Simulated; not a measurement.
Values are calculated unless marked as measured or tabulated.
Ne, configuration [He] 2s2 2p4 3d2 (not the ground configuration). Level of theory: non-relativistic Kohn-Sham, PBE, spin-polarised, spherical densities, point nucleus; open shells are filled with parallel spins first (a radial shooting solver on a logarithmic mesh with Libxc functionals).

Unscreened Slater integrals over Kohn-Sham orbitals (cm^-1). They are taken over the spin-up orbitals.

F0(3d,3d): 33253
F2(3d,3d): 16783
F4(3d,3d): 10786
F0(3d,2p): 44417
F2(3d,2p): 2915.0
G1(3d,2p): 1012.2
G3(3d,2p): 560.60
F0(3d,2s): 44426
G2(3d,2s): 666.39
F0(3d,1s): 44493
G2(3d,1s): 2.3039
F0(2p,2p): 251580
F2(2p,2p): 115040
F0(2p,2s): 245060
G1(2p,2s): 147900
F0(2p,1s): 356490
G1(2p,1s): 44237
F0(2s,2s): 241280
F0(2s,1s): 341470
G0(2s,1s): 26712
F0(1s,1s): 1306200

Derived for the open shells (J is the average intra-shell exchange parameter used in DFT+U). 2p: J = F2/5 = 23010 cm^-1; in LS coupling 1D lies 6 F2/25 = 27610 cm^-1 above 3P. 3d: Racah B = F2/49 - 5 F4/441 = 220.2 cm^-1, C = 35 F4/441 = 856.0 cm^-1, C/B = 3.89, F4/F2 = 0.643, J = (F2 + F4)/14 = 1969 cm^-1.

Cost: the calculation behind this took 0.07 s (wall time) on one thread (processor not recorded).
